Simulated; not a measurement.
Consider the redistribution: `[O]=[Nb]([F])([F])[Cl]` + `ClC1O[SiH2]1` → `[O]=[Nb]([F])([Cl])[Cl]` + `FC1O[SiH2]1`.

Computed with an electronic-structure code on PBE0-D4/def2-TZVP structures; ΔE is electronic, products minus reactants. CCSD(T)/CBS adds triple-zeta CCSD(T) − MP2 to the extrapolated MP2 energy (def2 sets, frozen cores). Functionals use def2-TZVPP. Elements past krypton have def2 core potentials. For Nb outer-core shells are correlated without core-valence functions, which leaves a few kJ/mol of doubt a bond.

```csv
level,ΔE (kJ/mol)
r2SCANh,15.8
CCSD(T)/def2-SVP,9.1
SCS-MP2/def2-TZVPP,15.7
CCSD/CBS(def2),18.4
```

What does CCSD(T)/CBS give? (An estimate is asked.)

Computed: +17.7 kJ/mol. The listed levels differ from it by -1.9, -8.6, -2.0, 0.7 kJ/mol.

Largest T1 diagnostic among the species: 0.022, so the coupled-cluster value is less sure than usual.

Leaving LDA and LC-ωPBE aside and taking each functional with its dispersion term where it has one, the values, not all of them listed here, spread over 10.0 kJ/mol, from BHLYP-D4 to revPBE-D4. LDA lies −4.9 kJ/mol from PBE without D4. From PBE to PBE0 (25 % exact exchange), in def2-TZVPP and without D4, ΔE moves by −3.6 kJ/mol. In def2-TZVPP, CCSD(T) changes the Hartree–Fock value by +5.8 kJ/mol (the triples alone add −0.7 kJ/mol) and MP2 changes it by +4.6 kJ/mol.

CCSD(T)/CBS has its own doubt, a few kJ/mol and more with outer-core shells, so smaller differences from it don't rank the levels.

Wall-clock times of runs on species here (5 to 7 atoms): revPBE-D4/def2-TZVPP single point (4 runs), 1.4 to 1.8 s each; PBE0-D4/def2-TZVPP single point (4 runs), 1.9 to 2.3 s each; CCSD(T)/def2-SVP single point (4 runs), 1.8 to 4.3 s each; PBE0-D4/def2-TZVP vibrational analysis (4 runs), 30 to 78 s each. They ran on 2 to 4 threads of AMD EPYC 7B13 or Arm Neoverse V1 (where recorded). Some hosts were shared, so the times are rough. The program was a development build.
